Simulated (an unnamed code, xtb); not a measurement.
One start relaxed at several levels (xtb for GFN2-xTB, else the unnamed code in def2-TZVP; correlated levels with the program's default frozen cores; the unnamed code runs restricted): BeHF, start shape: linear.

```xyz
3

Be     0.0258     0.0548     0.0576
H      0.4046     0.8577     0.9028
F     -0.4305    -0.9126    -0.9605
```
Charge 0, spin multiplicity 1.

Bonds are judged by distance (1.2 times the sum of covalent radii, 1.32 for bridging hydrogen, 1.5 where pieces are held stiffly; atoms across a flat four-ring of two O, N, S or halogen bridges, and doubly bridged s-block atoms, are not joined).

| level | first stationary point | lowering from it (kcal/mol) | final structure | point group | Be–F bonds (Å) | Be–H bonds (Å) | lowest mode (cm⁻¹) | rough cost (core-s, shared machine) |
|---|---|---|---|---|---|---|---|---|
| GFN2-xTB | minimum | 0.0 | same bonds, linear | C∞v | 1.374 | 1.263 | 384 | - |
| HF | minimum | 0.0 | same bonds, linear | C∞v | 1.361 | 1.328 | 610 | 3 |
| r2SCAN | minimum | 0.0 | same bonds, linear | C∞v | 1.375 | 1.330 | 573 | 9 |
| MP2 | minimum | 0.0 | same bonds, linear | C∞v | 1.380 | 1.326 | 595 | 7 |
| CCSD(T) | minimum | 0.0 | same bonds, linear | C∞v | 1.376 | 1.329 | 592 | 40 |

MP2, CCSD(T): Frozen core orbitals: 1, fewer than the noble-gas cores hold.
